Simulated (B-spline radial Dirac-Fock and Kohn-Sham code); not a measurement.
**Widths and yields of inner-shell holes in Fm³⁺**

System: the Fm³⁺ ion, [Rn] 5f11, inside a Watson sphere of charge -3 and radius 2.2 Å (a model of the Madelung potential; inside it an electron's potential energy is raised by 19.6 eV).

The computed values come from an atomic code on a B-spline grid: independent-particle radiative and Coulomb Auger rates from relativistic LDA hole-state orbitals, with Dirac-Fock energies.

Partial widths are in eV. Coster-Kronig decay leaves a hole in the same principal shell; its rates are the weakest part of the model, often 1.5 to 2.5 times too large and more for N holes. Holes without an open Auger channel, or with an unreliable SCF state, are not listed.

```
 hole  radiative  Auger  Coster-Kronig  total  fluorescence yield  lifetime (fs)
   1s        127   2.42              0    129               0.981        0.00510
   2s       3.79   2.36           11.3   17.5               0.217         0.0376
2p1/2       6.43   3.16           2.67   12.3               0.524         0.0537
2p3/2       5.28   5.05              0   10.3               0.511         0.0638
   3s      0.196   1.86           18.4   20.5             0.00958         0.0321
3p1/2      0.205   1.95           13.8   15.9              0.0128         0.0413
3p3/2      0.231   2.93           8.99   12.2              0.0190         0.0542
3d3/2      0.319   4.06          0.455   4.83              0.0661          0.136
3d5/2      0.291   4.38              0   4.67              0.0624          0.141
   4s     0.0135  0.605           15.6   16.2            0.000834         0.0406
4p1/2     0.0160  0.650           11.5   12.1             0.00132         0.0542
4p3/2     0.0107  0.754           8.65   9.42             0.00114         0.0699
4d3/2    0.00755  0.895           5.33   6.23             0.00121          0.106
4d5/2    0.00585   1.02           5.82   6.85                   ?              ?
```

**Question.** What are the fluorescence yield and the lifetime of the 4d5/2 hole?

**Answer.** The yield is the radiative width over the total, 0.000854, and the lifetime is ħ/Γ = 0.0961 fs.
